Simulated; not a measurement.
Np IV, configuration [Rn] 5f2.5 7p1.5 (fractional occupations, a model configuration). Calculated with a radial shooting solver on a logarithmic mesh with Libxc functionals: scalar-relativistic Kohn-Sham, LDA (Slater exchange, Perdew-Wang correlation), spin-polarised, spherical densities, finite nucleus; open shells are filled with parallel spins first (spin-orbit coupling, left out, can overturn this in heavy ions); Fermi nuclear charge, rms radius 5.7436 fm.

Unscreened Slater integrals over Kohn-Sham orbitals (cm^-1). They are taken over the spin-up orbitals.

F0(7p,7p): 53512
F2(7p,7p): 29878
F0(7p,5f): 67903
F2(7p,5f): 15290
G2(7p,5f): 4073.0
G4(7p,5f): 3772.7
F0(7p,6p): 65612
F2(7p,6p): 19904
G0(7p,6p): 3601.7
G2(7p,6p): 5170.7
F0(7p,6s): 67135
G1(7p,6s): 6587.9
F0(5f,5f): 159160
F2(5f,5f): 80092
F4(5f,5f): 52454
F6(5f,5f): 38541
F0(5f,6p): 131060
F2(5f,6p): 60177
G2(5f,6p): 40331
G4(5f,6p): 30016
F0(5f,6s): 147730
G3(5f,6s): 48168
F0(6p,6p): 117550
F2(6p,6p): 64608
F0(6p,6s): 127150
G1(6p,6s): 80083
F0(6s,6s): 140950

Derived for the open shells (J is the average intra-shell exchange parameter used in DFT+U). 5f: F4/F2 = 0.655, F6/F2 = 0.481, J = (286 F2 + 195 F4 + 250 F6)/6435 = 6646 cm^-1. 7p: J = F2/5 = 5976 cm^-1.

Timing: the calculation behind this took 0.31 s on one thread (processor not recorded).
